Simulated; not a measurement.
Species: B2+. Configuration: [He] 2s0.5 3s0.5 (fractional occupations, a model configuration).

Method: non-relativistic Kohn-Sham, PBE, spin-polarised, spherical densities, point nucleus; open shells are filled with parallel spins first; computed with a radial shooting solver on a logarithmic mesh with Libxc functionals.

Energy parts (Ry):
| part | energy |
|---|---|
| total | -45.97215 |
| kinetic | 45.87288 |
| electron-nucleus | -99.73116 |
| Hartree | 14.11465 |
| exchange-correlation | -6.22852 |

Orbitals (lengths in bohr, moments of r in powers of bohr; r(max) is where P^2 peaks):
| orbital | occ. | eigenvalue (Ry) | r(max) |
|---|---|---|---|
| 1s up | 1 | -15.93604 | 0.2100 |
| 1s down | 1 | -15.89264 | 0.2101 |
| 2s up | 0.5 | -2.56085 | 1.331 |
| 2p up | 0 | -2.13558 | 1.201 |
| 3s up | 0.5 | -0.93753 | 3.794 |
| 3d up | 0 | -0.75379 | 3.337 |
| 4f up | 0 | -0.36803 | 5.668 |

The highest occupied level is 3s up at -12.756 eV. The configuration is held as typed, so some empty levels lie below it. The spin density at the nucleus is 1.597 e/bohr^3 (1s -0.005, 2s 1.316, 3s 0.287), a Fermi contact field of 83.8 T.

Cost: the calculation behind this needed 0.07 s (wall time) on one thread (processor not recorded).
